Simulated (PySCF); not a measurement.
Choosing a molecule for a target property.

Each SMILES stands for a single optimised conformer of the isolated species, non-relativistic unless stated; the electronic structure was computed with PySCF and density fitting.

Dipoles, sizes and rotational constants follow the conformer. The torsions of the flexible species, by atom-mapped SMILES:
- `[H]/[N:1]=[C:2]\[C@@H:3]1[CH2:4][O:5]1`: N1–C2–C3–C4 82°
- `[H]/[C:1]=[CH:2]/[O:3]/[C:4]([F:5])=[CH:6]/[C:7]([F:8])([F:9])[F:10]`: C1–C2–O3–C4 5°, C2–O3–C4–F5 9°, C4–C6–C7–F8 72°
- `[CH2:1]=[CH:2][CH2:3][O:4][SiH:5][F:6]`: C1–C2–C3–O4 -116°, C2–C3–O4–Si5 70°, C3–O4–Si5–F6 46°

Task: Wanted: smallest rotational constant below 1 GHz (GFN2-xTB) and isotropic g value above 2.003 (unrestricted B3LYP/pcH-1, mean-field spin–orbit), at GFN2-xTB geometries. Which candidate meets both?
A. `[H]/N=[C]\[C@@H]1CO1` [radical]
B. `C=CCO[SiH]F` [radical]
C. `C#C[Si](Cl)C#C[SiH3]` [radical]
D. `[H]/[C]=C/O/C(F)=C/C(F)(F)F` [radical]

Result: C. Computed values:
```
                              species  smallest rotational constant  isotropic g value
       C#C[Si](Cl)C#C[SiH3] [radical]                     0.486 GHz            2.00385
[H]/[C]=C/O/C(F)=C/C(F)(F)F [radical]                     0.647 GHz            2.00224
                C=CCO[SiH]F [radical]                     1.543 GHz            2.00189
       [H]/N=[C]\[C@@H]1CO1 [radical]                     3.533 GHz            2.00161
```

Run times: 4 timed runs behind this (inputs of 9 to 13 atoms) needed 14 to 81 s of wall time each, on one thread of various Arm Neoverse and Intel Xeon processors. The hosts were shared with other jobs, which can slow a run.
